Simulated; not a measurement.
Values are calculated unless marked as measured or tabulated.
Cm+, configuration [Xe] 4f14 5d10 5f7.25 6s1.75 6p6 7s2 (fractional occupations, a model configuration). Level of theory: scalar-relativistic Kohn-Sham, revPBE, spin-polarised, spherical densities, finite nucleus; open shells are filled with parallel spins first (spin-orbit coupling, left out, can overturn this in heavy ions); Fermi nuclear charge, rms radius 5.8153 fm (a radial shooting solver on a logarithmic mesh with Libxc functionals).

Normalised radial functions P(r) = r R(r), r in bohr:

r,6p down,5f up,7s down
0.001858,0.0067,0.0000,0.0372
0.00218,0.0087,0.0000,0.0399
0.002559,0.0111,0.0000,0.0425
0.003003,0.0142,0.0000,0.0449
0.003524,0.0181,0.0000,0.0467
0.004102,0.0228,0.0000,0.0478
0.004814,0.0289,0.0000,0.0480
0.005649,0.0364,0.0000,0.0470
0.006629,0.0456,0.0000,0.0443
0.007717,0.0561,0.0001,0.0399
0.009056,0.0691,0.0001,0.0331
0.01063,0.0841,0.0002,0.0237
0.01247,0.1009,0.0004,0.0117
0.01464,0.1188,0.0007,-0.0028
0.01704,0.1358,0.0011,-0.0183
0.01999,0.1520,0.0020,-0.0354
0.02346,0.1639,0.0034,-0.0516
0.02754,0.1681,0.0058,-0.0644
0.03231,0.1605,0.0097,-0.0710
0.03762,0.1387,0.0156,-0.0687
0.04415,0.0975,0.0254,-0.0550
0.0518,0.0370,0.0405,-0.0290
0.06079,-0.0388,0.0630,0.0072
0.07134,-0.1200,0.0954,0.0475
0.08305,-0.1873,0.1373,0.0809
0.09746,-0.2276,0.1945,0.0993
0.1144,-0.2165,0.2641,0.0901
0.1342,-0.1423,0.3416,0.0491
0.1575,-0.0115,0.4175,-0.0166
0.1834,0.1373,0.4745,-0.0835
0.2152,0.2702,0.5004,-0.1313
0.2525,0.3223,0.4720,-0.1299
0.2963,0.2543,0.3744,-0.0693
0.3477,0.0697,0.2036,0.0341
0.4048,-0.1637,-0.0164,0.1344
0.4751,-0.3811,-0.2836,0.1936
0.5575,-0.4749,-0.5503,0.1693
0.6542,-0.3877,-0.7749,0.0594
0.7678,-0.1300,-0.9235,-0.0977
0.8938,0.2042,-0.9798,-0.2334
1.049,0.5496,-0.9541,-0.3047
1.231,0.7996,-0.8605,-0.2707
1.444,0.9062,-0.7248,-0.1348
1.682,0.8740,-0.5801,0.0580
1.973,0.7355,-0.4315,0.2788
2.316,0.5459,-0.3013,0.4676
2.718,0.3587,-0.1974,0.5878
3.189,0.2081,-0.1211,0.6232
3.713,0.1094,-0.0709,0.5794
4.357,0.0475,-0.0368,0.4701
5.113,0.0172,-0.0170,0.3332
6,0.0050,-0.0069,0.2071
7.041,0.0012,-0.0024,0.1111
8.197,0.0002,-0.0007,0.0521
9.619,0.0000,-0.0002,0.0191
11.29,0.0000,0.0000,0.0056

6p down: eigenvalue -31.867 eV, 4 radial nodes at r = 0.0562, 0.159, 0.365, 0.817 bohr, <r> = 1.70 bohr, 90 % of the charge inside 2.46 bohr. 5f up: eigenvalue -16.018 eV, 1 radial node at r = 0.401 bohr, <r> = 1.21 bohr, 90 % of the charge inside 1.92 bohr. 7s down: eigenvalue -10.143 eV, 6 radial nodes at r = 0.0142, 0.0590, 0.152, 0.331, 0.697, 1.61 bohr, <r> = 3.55 bohr, 90 % of the charge inside 5.11 bohr.

Time and hardware: the run behind this took 0.42 s on one thread (processor not recorded).
